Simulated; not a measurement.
Zr4+, configuration [Kr] (the NIST ground configuration). Calculated with a radial shooting solver on a logarithmic mesh with Libxc functionals: scalar-relativistic Kohn-Sham, PBE, spin-polarised, spherical densities, finite nucleus; Fermi nuclear charge, rms radius 4.2694 fm.

Local quantities along the radius. ELF = 1/(1 + alpha^2) is the electron localisation function; alpha = (tau - tau_W)/tau_unif compares the Pauli kinetic energy density with that of the uniform gas (summed over spins); r v_xc is r times the local exchange-correlation potential of spin up (hartree bohr); s = |grad rho|/(2 (3 pi^2)^(1/3) rho^(4/3)) is the reduced gradient; -r V(r) is the screened charge that the Kohn-Sham potential of spin up presents (atomic units). tau is taken from the large components.

| r (bohr) | ELF | alpha | r v_xc | s | -r V(r) |
|---|---|---|---|---|---|
| 0.002797 | 1.000 | 0.02237 | -0.1355 | 0.5094 | 39.54 |
| 0.003205 | 0.999 | 0.02315 | -0.1476 | 0.4985 | 39.46 |
| 0.003672 | 0.999 | 0.02416 | -0.1611 | 0.4904 | 39.38 |
| 0.004173 | 0.999 | 0.02537 | -0.1754 | 0.4850 | 39.28 |
| 0.004781 | 0.999 | 0.02699 | -0.1922 | 0.4817 | 39.17 |
| 0.005477 | 0.999 | 0.02904 | -0.2107 | 0.4808 | 39.05 |
| 0.006275 | 0.999 | 0.03165 | -0.2310 | 0.4824 | 38.90 |
| 0.007132 | 0.999 | 0.03477 | -0.2518 | 0.4862 | 38.75 |
| 0.008171 | 0.998 | 0.03902 | -0.2754 | 0.4928 | 38.56 |
| 0.009362 | 0.998 | 0.04458 | -0.3007 | 0.5022 | 38.35 |
| 0.01064 | 0.997 | 0.05147 | -0.3257 | 0.5138 | 38.13 |
| 0.01219 | 0.996 | 0.06129 | -0.3531 | 0.5294 | 37.86 |
| 0.01397 | 0.994 | 0.07484 | -0.3811 | 0.5487 | 37.55 |
| 0.016 | 0.991 | 0.09397 | -0.4089 | 0.5720 | 37.21 |
| 0.01819 | 0.986 | 0.1197 | -0.4343 | 0.5978 | 36.85 |
| 0.02083 | 0.975 | 0.1599 | -0.4595 | 0.6291 | 36.43 |
| 0.02387 | 0.954 | 0.2207 | -0.4819 | 0.6636 | 35.95 |
| 0.02713 | 0.914 | 0.3077 | -0.4997 | 0.6969 | 35.46 |
| 0.03108 | 0.833 | 0.4485 | -0.5147 | 0.7277 | 34.88 |
| 0.03561 | 0.697 | 0.6589 | -0.5257 | 0.7441 | 34.24 |
| 0.0408 | 0.528 | 0.9460 | -0.5334 | 0.7302 | 33.54 |
| 0.04637 | 0.391 | 1.247 | -0.5389 | 0.6747 | 32.82 |
| 0.05312 | 0.314 | 1.477 | -0.5471 | 0.5681 | 31.98 |
| 0.06086 | 0.314 | 1.478 | -0.5708 | 0.4395 | 31.08 |
| 0.06917 | 0.382 | 1.272 | -0.6190 | 0.3410 | 30.18 |
| 0.07925 | 0.511 | 0.9786 | -0.6906 | 0.2907 | 29.16 |
| 0.0908 | 0.647 | 0.7385 | -0.7643 | 0.2962 | 28.07 |
| 0.104 | 0.740 | 0.5925 | -0.8265 | 0.3412 | 26.91 |
| 0.1182 | 0.776 | 0.5377 | -0.8676 | 0.4053 | 25.74 |
| 0.1355 | 0.756 | 0.5683 | -0.8883 | 0.4849 | 24.44 |
| 0.1552 | 0.659 | 0.7201 | -0.8846 | 0.5595 | 23.07 |
| 0.1764 | 0.491 | 1.019 | -0.8635 | 0.5934 | 21.74 |
| 0.2021 | 0.323 | 1.448 | -0.8347 | 0.5385 | 20.27 |
| 0.2315 | 0.273 | 1.634 | -0.8341 | 0.3842 | 18.78 |
| 0.2652 | 0.358 | 1.339 | -0.9192 | 0.2424 | 17.33 |
| 0.3015 | 0.529 | 0.9435 | -1.029 | 0.2066 | 15.98 |
| 0.3454 | 0.690 | 0.6703 | -1.127 | 0.2549 | 14.55 |
| 0.3957 | 0.768 | 0.5496 | -1.185 | 0.3494 | 13.16 |
| 0.4497 | 0.777 | 0.5355 | -1.191 | 0.4628 | 11.94 |
| 0.5152 | 0.718 | 0.6260 | -1.144 | 0.6043 | 10.74 |
| 0.5903 | 0.556 | 0.8935 | -1.052 | 0.7498 | 9.666 |
| 0.6763 | 0.323 | 1.448 | -0.9458 | 0.8236 | 8.701 |
| 0.7686 | 0.204 | 1.975 | -0.8617 | 0.7160 | 7.889 |
| 0.8806 | 0.257 | 1.701 | -0.8696 | 0.4854 | 7.185 |
| 1.009 | 0.514 | 0.9729 | -0.9677 | 0.3942 | 6.638 |
| 1.147 | 0.754 | 0.5711 | -1.028 | 0.4658 | 6.173 |
| 1.314 | 0.851 | 0.4188 | -1.033 | 0.6375 | 5.731 |
| 1.505 | 0.856 | 0.4097 | -0.9672 | 0.8886 | 5.348 |
| 1.724 | 0.802 | 0.4967 | -0.8383 | 1.252 | 5.021 |
| 1.96 | 0.678 | 0.6897 | -0.6948 | 1.767 | 4.775 |
| 2.245 | 0.445 | 1.118 | -0.5884 | 2.647 | 4.617 |
| 2.572 | 0.188 | 2.076 | -0.5268 | 4.195 | 4.535 |
| 2.924 | 0.052 | 4.264 | -0.4373 | 6.917 | 4.439 |
| 3.35 | 0.009 | 10.80 | -0.3036 | 12.75 | 4.304 |
| 3.838 | 0.001 | 33.13 | -0.1802 | 25.82 | 4.180 |
| 4.397 | 0.000 | 126.3 | -0.09351 | 58.18 | 4.093 |

On this mesh the ELF has minima near r = 0.061, 0.23, 0.77 bohr, which separate the shells, and maxima near 0.12 (0.78), 0.45 (0.78), 1.5 (0.86).

Time and hardware: the run behind this took 0.2 s on one thread of Intel Xeon Platinum 8375C. The host was shared with other jobs.
